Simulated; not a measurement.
Results of a calculation; reference values are marked as such.
Question: These are the eigenvalues of the occupied orbitals of an atom or ion with whole-number occupations (eV). Code: a radial shooting solver on a logarithmic mesh with Libxc functionals. Model: scalar-relativistic Kohn-Sham, PBE, spin-polarised, spherical densities, finite nucleus; Fermi nuclear charge, rms radius of each element as measured or else 0.836 A^(1/3) + 0.57 fm.

1s up: -192269.9
1s down: -192269.7
2s up: -39231.60
2s down: -39231.21
2p up: -29510.06
2p down: -29509.69
3s up: -10595.93
3s down: -10595.72
3p up: -8002.416
3p down: -8002.206
3d up: -6426.117
3d down: -6425.813
4s up: -3106.155
4s down: -3105.775
4p up: -2266.977
4p down: -2266.612
4d up: -1667.241
4d down: -1666.817
4f up: -1110.391
4f down: -1109.985
5s up: -889.5460
5s down: -888.7415
5p up: -610.3256
5p down: -609.5685
5d up: -391.9720
5d down: -391.0713
6s up: -253.5905
5f up: -191.9426
5f down: -190.4182
6p up: -175.8990
6p down: -171.3390
6d up: -114.2299

Which element is it, and in what charge state? The configuration may be excited. Open shells, if any, are filled with parallel spins first.

Answer: Z = 112, copernicium, charge +8: Cn8+ in [Xe] 4f14 5d10 5f14 6s1 6p6 6d5. The list shows which subshells hold electrons but not how many an open one holds; the 1s level, -7065.8 hartree, gives Z - s = 118.9 by -(Z - s)^2/2, which with screening and relativity narrows Z to a few neighbours, and the depths of the outer levels then fix element, charge and occupations together.

Run time: the calculation behind this took 0.34 s of wall time on one thread (processor not recorded).
